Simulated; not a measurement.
Values are calculated unless marked as measured or tabulated.
Removal energies from the radium ion Ra5+, [Hg] 6p3, by Delta-SCF beside the eigenvalue of the level emptied. Code: a radial shooting solver on a logarithmic mesh with Libxc functionals. Model: scalar-relativistic Kohn-Sham, BLYP, spin-polarised, spherical densities, finite nucleus; Fermi nuclear charge, rms radius of each element as measured or else 0.836 A^(1/3) + 0.57 fm. Open shells are filled with parallel spins first.

| removed from | final configuration | Delta-SCF (eV) | -eigenvalue (eV) |
|---|---|---|---|
| 6p | [Hg] 6p2 | 67.940 | 62.200 |
| 6s | [Xe] 4f14 5d10 6s1 6p3 | 87.230 | 80.770 |
| 5d | [Xe] 4f14 5d9 6s2 6p3 | 128.46 | 118.95 |
| 5p | [Kr] 4d10 4f14 5s2 5p5 5d10 6s2 6p3 | 220.55 | 209.92 |

Run times: 5 timed runs behind this needed 0.38 to 0.39 s of wall time each (median 0.38 s), on one thread (processor not recorded).
